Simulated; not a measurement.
The numbers below are computed, except where a source is named.
Kinetic energies: the exact non-interacting value of the Kohn-Sham orbitals and orbital-free approximations, as 100 (|E| - |E exact|)/|E exact|, negative where the magnitude is too small. Species: Co15+ [Ne] 3s2; Re [Xe] 4f14 5d5 6s2. Code: a radial shooting solver on a logarithmic mesh with Libxc functionals. Model: non-relativistic Kohn-Sham, exchange-only B88, spin-polarised, spherical densities, point nucleus. Every spin shell is full or empty, so the densities are truly spherical. Functionals are evaluated on that one density, not self-consistently.

\begin{tabular}{lrr}
functional & Co15+ & Re \\ \hline
exact (hartree) & 1275.31 & 15785.0 \\
Thomas-Fermi & -6.81 & -4.75 \\
von Weizsacker & -43.17 & -63.80 \\
TF + vW & +50.02 & +31.46 \\
TF + vW/9 & -0.49 & -0.73 \\
TF + vW/5 & +4.56 & +2.49 \\
LC94 & +0.21 & -0.02 \\
APBEK & +0.32 & +0.01 \\
revAPBEK & +0.64 & +0.16 \\
Perdew 92 & -0.48 & -0.72 \\
Thakkar & -0.09 & -0.79 \\
Pearson & -1.35 & -0.89 \\
LKT & +28.33 & +16.28 \\
PG1 & +22.87 & +12.69 \\
DePristo-Kress & +0.12 & -0.23 \\
Ernzerhof & +0.09 & -0.51 \\
\end{tabular}

Run times: of two timed runs behind this, the shorter needed 0.16 s of wall time and the longer 0.43 s, on one thread (processor not recorded).
